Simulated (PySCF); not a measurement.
One ligand changed at a time: L-Cu-X. All species are isolated molecules in the gas phase. One relaxed conformer stands for each flexible species; it need not be the lowest. Multiplicities are imposed; where one is given, others were not computed.

All values below come from TPSSh-D3(BJ)/def2-TZVP // TPSS-D3(BJ)/def2-SVP (PySCF 2.14.0). All candidates: neutral, multiplicity 1. 

```json
{
 "LUMO": "-2.68 eV",
 "HOMO–LUMO gap": "3.35 eV",
 "HOMO": "-6.03 eV"
}
```

Problem. Name which member has these values.
A. [Cu(H2O)(Cl)]
B. [Cu(C2H4)(H)]
C. [Cu(CO)(CH3)]
D. [Cu(H2O)(OH)]

Solution. C, [Cu(CO)(CH3)]. The others give [Cu(H2O)(OH)]: -1.42 eV, 3.55 eV, -4.97 eV; [Cu(H2O)(Cl)]: -1.75 eV, 4.06 eV, -5.81 eV; [Cu(C2H4)(H)]: -2.21 eV, 3.58 eV, -5.79 eV
